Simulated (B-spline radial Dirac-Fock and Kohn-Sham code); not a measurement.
## Sg: L3-M45M45 lines in intermediate coupling

System: neutral seaborgium, configuration [Rn] 5f14 6d5 7s1 (not the ground configuration).

These are calculated numbers from a radial finite-basis atomic code; the model is ΔSCF Dirac-Fock with Breit, self-energy and vacuum polarisation, finite nucleus, configuration average. The two-hole levels come from diagonalising the Coulomb interaction among the jj configurations; intensities are independent-particle Coulomb rates. Kinetic energies are from the vacuum level. Correlation energy is missing from these numbers. Open outer shells are spectators and are not coupled to the holes.

```tsv
kinetic energy (eV)	J	leading jj holes (weight)	leading LS term (weight)	intensity (%)
12489.6	0	M4M4 (1.00)	³P0 (0.57)	0.5
12525.7	2	M4M4 (1.00)	³F2 (0.65)	2.7
12855.5	4	M4M5 (1.00)	¹G4 (0.82)	47.3
12856.6	1	M4M5 (1.00)	³P1 (1.00)	0.4
12863.5	2	M4M5 (1.00)	³P2 (0.51)	6.1
12878.3	3	M4M5 (1.00)	³F3 (1.00)	8.2
13173.8	0	M5M5 (1.00)	¹S0 (0.57)	1.4
13205.0	2	M5M5 (1.00)	¹D2 (0.48)	7.6
13217.7	4	M5M5 (1.00)	³F4 (0.82)	26.0
```

The strongest line, by its leading LS label ¹G4, lies at 12855.5 eV. The mean weight of the leading component is 1.00 in jj and 0.71 in LS coupling, so jj labels describe these levels better.
